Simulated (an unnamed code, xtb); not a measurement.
# Two isomers of C5H4BrF2N

Structure I: `N#C/C=C/CC(F)(F)Br`, a singlet. Structure II: `FC(F)c1[nH]ccc1Br`, a singlet. Both are isolated molecules in the gas phase, relaxed with PBE0-D3(BJ)/def2-SVP, each in the lowest conformer that the search found.

Runs give these differences E(II) − E(I): GFN2-xTB −43.5 kcal/mol; HF/STO-3G −12.3 kcal/mol (at GFN2-xTB geometries); r2SCAN-D4/def2-SVP −22.7 kcal/mol (at GFN2-xTB geometries).

**Question.** Estimate E(II) − E(I) at the level CCSD(T)/def2-SVP.

**Answer.** Calculated at CCSD(T)/def2-SVP: E(II) − E(I) = −11.5 kcal/mol, so structure II lies lower.

How the difference moves with the method:

| level | geometry | E(II) − E(I) (kcal/mol) | departure from the last row (kcal/mol) | job, with rough time for the two |
| --- | --- | --- | --- | --- |
| GFN2-xTB | GFN2-xTB | −43.5 | −32.0 | optimisation |
| HF/STO-3G | GFN2-xTB | −12.3 | −0.8 | single point, 0.72 s |
| r2SCAN-D4/def2-SVP | GFN2-xTB | −22.7 | −11.2 | single point, 6.2 s |
| PBE0-D3(BJ)/def2-SVP | PBE0-D3(BJ)/def2-SVP | −25.7 | −14.2 | optimisation, 67 s |
| HF/def2-SVP | PBE0-D3(BJ)/def2-SVP | −11.4 | +0.1 | part of the CCSD(T) run |
| MP2/def2-SVP | PBE0-D3(BJ)/def2-SVP | −16.2 | −4.7 | part of the CCSD(T) run |
| CCSD(T)/def2-SVP | PBE0-D3(BJ)/def2-SVP | −11.5 |  | single point, 3.8 min |

As drawn, II has 2 C∷N, 3 C∷C, 1 N–H in place of 1 C≡N, 2 C–C, 1 C=C, 1 C–H (∷ is an aromatic bond). Structure I has no ring, II a 5-membered ring (with an aromatic ring).

None of the levels shown reverses the order. The largest departure from CCSD(T)/def2-SVP is that of GFN2-xTB, 32.0 kcal/mol. MP2 in a larger basis moves the difference by −1.3 kcal/mol, a step that isn't added because spin contamination makes open-shell MP2 unreliable in this search.

With thermal terms from frequencies at re-optimised GFN2-xTB minima (ideal gas, soft modes damped towards free rotors, one conformer each, 298.15 K, 1 atm): the zero-point term adds +2.2 kcal/mol; ΔH is −10.1 and ΔG −8.3 kcal/mol.

The correlated steps freeze 17 core orbitals; the filled d shell of Br is correlated, in a basis made for valence electrons. Codes used: unnamed code, xtb 6.7.1; the last row on 4 threads of Arm Neoverse V1 on a shared host.
